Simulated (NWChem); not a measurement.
Species: GaH3SOF2; SMILES of its parts S.[OH][Ga]([F])[F]

```xyz
8

Ga     0.0286     0.5203    -0.1797
F     -0.5327     1.3676     1.2486
F      1.7668     0.2804    -0.3075
O     -0.9162     0.6012    -1.6900
H     -1.6519     1.2203    -1.6417
S     -0.3140    -1.9515     0.3231
H     -0.6736    -2.1458    -0.9671
H      1.0039    -2.1254     0.0674
```
Atoms are numbered in this order, from 1.

Coordinates come from a PBE0/def2-SVP optimisation.

Question: Give the principal values of the shielding tensors (ppm) of Ga1, F2, F3, O4, S6 from B3LYP/6-311G** (spherical d), GIAO (NWChem), with their diamagnetic and paramagnetic parts as GIAO splits them.

Answer: 
| atom | σ11 | σ22 | σ33 | isotropic | diamagnetic | paramagnetic |
|---|---|---|---|---|---|---|
| Ga1 | 1359.1 | 1622.3 | 1739.7 | 1573.7 | 2640.8 | -1067.1 |
| F2 | 277.0 | 321.9 | 429.9 | 342.9 | 474.5 | -131.6 |
| F3 | 216.0 | 326.3 | 428.3 | 323.5 | 474.4 | -150.9 |
| O4 | 233.3 | 304.5 | 339.1 | 292.3 | 388.2 | -95.9 |
| S6 | 515.6 | 637.9 | 765.5 | 639.6 | 1055.4 | -415.8 |
